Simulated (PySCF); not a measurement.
B(Cl)(F)(SH) (BClFHS), SMILES FB(S)Cl. Heavy atoms are numbered as in [B:1]([Cl:2])([F:3])[SH:4]. Hydrogens are named by the atom that carries them.

Geometry: B3LYP-D3(BJ)/def2-SVP. The values are those of a single conformer.

Level of theory: PBE0/def2-TZVPD (PySCF).

ESP charges are fitted to the potential on shells at 1.4 to 2.0 van der Waals radii. Atomic charges (e), one atom of each kind:

```tsv
atom	meta-Löwdin	ESP fit	IAO
B1	0.29	[?]	0.32
Cl2	-0.08	-0.05	-0.08
F3	-0.28	[?]	-0.31
S4 (SH)	-0.05	-0.19	-0.05
H on S4	0.12	[?]	0.12
```

Question: Some entries are withheld; supply them. (The exact figures need the calculation; the answer reports its results.)

Answer: 
- B1, ESP fit: 0.19
- F3, ESP fit: -0.15
- H on S4, ESP fit: 0.20
